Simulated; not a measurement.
The gradient vanishes at this geometry of [Zn(OH)2]+ (point group C2v).

```xyz
5

Zn     0.0099    -0.2065    -0.0281
O      1.3520    -0.1123    -1.1869
H      1.7560     0.7282    -1.4592
O     -1.3200    -0.5524     1.0964
H     -1.7980     0.1430     1.5779
```
Charge +1, spin multiplicity 2.

### Question
Minimum or saddle, according to PBE0/def2-TZVP, unrestricted?

### Answer
Minimum. Harmonic wavenumbers (cm⁻¹): 138, 143, 456, 558, 603, 679 (the lowest ones). No other multiplicity that converged ends lower. At this point <S²> = 0.77.
